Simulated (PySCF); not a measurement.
These 2 structures share the formula C4H12BP. Level of theory: PySCF, PBE0-D3(BJ)/def2-SVP geometry optimisation, gas phase. One conformer each; no zero-point energy, no entropy. No frequencies were run at this level. Point groups hold within 0.08 Å.

Task: Rank from lowest to highest electronic energy at this level (kJ/mol).
A. `[CH3:1][CH2:2][CH2:3][B:4]([CH3:5])[PH2:6]` with C1–C2–C3–B4 -176°, C2–C3–B4–C5 20°, C3–B4–P6–H -138° and -38°
B. `[CH3:1][C:2]([CH3:3])([CH3:4])[BH:5][PH2:6]` with C2–B5–P6–H -48° and -151°

Result: A (0.0), B (52.6).

| SMILES | E (Eh) | E rel (kJ/mol) | dipole (D) | point group | A, B, C (MHz) |
| --- | --- | --- | --- | --- | --- |
| CCCB(C)P | -525.27237 | 0.0 | 1.32 | C1 | 5009, 1189, 995.7 |
| CC(C)(C)BP | -525.25234 | 52.6 | 0.85 | C1 | 4299, 1542, 1515 |

Task: How do the relative energies change in single points at KT2/pcSseg-1 (no added dispersion term) on the same geometries?

Result: 
```json
{"SMILES": "CCCB(C)P", "PBE0-D3(BJ)/def2-SVP (kJ/mol)": "0.0", "KT2/pcSseg-1 (kJ/mol)": "0.0", "shift": "0.0"}
{"SMILES": "CC(C)(C)BP", "PBE0-D3(BJ)/def2-SVP (kJ/mol)": "52.6", "KT2/pcSseg-1 (kJ/mol)": "43.1", "shift": "-9.5"}
```

Each column counts from its own lowest isomer. The order is unchanged; the largest shift is 9.5 kJ/mol.

Wall-clock times with 18 atoms in the input: KT2/pcSseg-1 NMR shielding (2 runs), 47 to 52 s each; PBE0-D3(BJ)/def2-SVP geometry optimisation (2 runs), 2 to 2.8 min each. They ran on one thread of Arm Neoverse N1. Each time covers all that its run computed. The hosts were shared with other jobs, which can slow a run.
